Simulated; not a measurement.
Input (CAM-B3LYP/def2-TZVPD):

Input:
```yaml
crystal:
  periodic: [false, false, false]
  atoms:
    - {symbol: Ta, position_ang: [-0.15800628, 0.32430224, 0.03407163]}
    - {symbol: O, position_ang: [0.21375173, 0.90171318, -1.53609472]}
    - {symbol: Cl, position_ang: [0.57790853, -1.81692759, 0.57656051]}
basis:
  gaussian:
    orbitals: def2-TZVPD
hamiltonian:
  xc: {name: CAM-B3LYP}
total_charge: 1
magnetization: {spin_polarized: true, initial_magnetization: 1}
```

Output:

```
Functional definition: CAM-B3LYP
integrals: 0.06 GiB planned
879 factors; their error is unknown
integrals: 0.09 GiB planned
215 factors; integrals over basis functions are off by at most 4.9e-5 eV
mean field: 0.69 GiB planned
mean field evaluation 1: about -16089.3294 eV, gradient 8.0e1 eV
mean field evaluation 2: about -15821.6936 eV, gradient 2.1e2 eV
mean field evaluation 4: about -16113.5011 eV, gradient 7.4e0 eV
mean field evaluation 8: about -16113.8445 eV, gradient 4.5e-1 eV
mean field evaluation 16: about -16113.9118 eV, gradient 1.5e-2 eV
mean field evaluation 32: about -16113.9118 eV, gradient 1.3e-5 eV
mean field -16113.91184463 eV, -592.1753378884 hartree, gradient 1.3e-5 eV, S^2 0.755352; 3 other end points of the search recorded, 0 dependent functions left out
reference -16113.91196378 eV, -592.1753422670 hartree; 19, 18 occupied and 110, 111 virtual orbitals, 879 factors
Total energy: -16113.91196378 eV, -592.1753422670 hartree
```

This state (charge 1, doublet) is run at the relaxed geometry of the species with charge 0 and multiplicity 3.
